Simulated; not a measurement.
Strength of the Ga–C bond: C3H9Ga → C2H6Ga + CH3

Species: C3H9Ga `C[CH2][GaH][CH3]`, singlet; C2H6Ga `C[CH2][GaH]`, doublet; CH3 (methyl radical) `[CH3]`, doublet. 

Shapes, held fixed at every level: PBE0-D4/def2-TZVP. Flexible molecules stand in one conformer, not always the lowest. Programs: an electronic-structure code. The zero-point and thermal change to 298 K, harmonic and unscaled (PBE0-D4/def2-TZVP), is -14.8 kJ/mol.

| level | kind | ΔH(298 K) (kJ/mol) | less CCSD(T)/def2-TZVPP |
| --- | --- | --- | --- |
| MP2/def2-TZVPP | perturbation theory | +333.2 | +14.3 |
| r2SCAN-D4/def2-TZVPP | meta-GGA | +294.7 | -24.2 |
| B3LYP-D4/def2-TZVPP | global hybrid | +300.0 | -18.9 |
| PBE0-D4/def2-TZVPP | global hybrid | +310.0 | -8.9 |
| wB97X-V/def2-TZVPP | range-separated hybrid | +326.8 | +7.9 |
| CCSD(T)/def2-SVP | coupled cluster or CI | +303.8 | -15.1 |
| CCSD/def2-TZVPP | coupled cluster or CI | +309.8 | -9.1 |
| CCSD(T)/def2-TZVPP | coupled cluster or CI | +318.9 | 0.0 |

The highest level, CCSD(T)/def2-TZVPP, gives ΔH(298 K) = +318.9 kJ/mol; the levels span +294.7 to +333.2. The column of differences is taken from that level and isn't an error. No measured value is set beside it here. Open shells run unrestricted. Relativity is left out for Ga. Outer-core shells of Ga are correlated, in sets that cover them unevenly.

Cost: 21 timed runs behind this (inputs of 4 to 13 atoms) needed 0.35 s to 3.1 min of wall time each (median 3.1 s), on 2 to 4 threads of Intel Xeon Platinum 8581C (where recorded). Of these: PBE0-D4/def2-TZVPP single point (3 runs), 0.35 to 2.8 s each; CCSD(T)/def2-TZVPP single point (3 runs), 1.1 s to 3.1 min each. This isn't a like-for-like benchmark. Some hosts were shared with other jobs. The program was a development build.
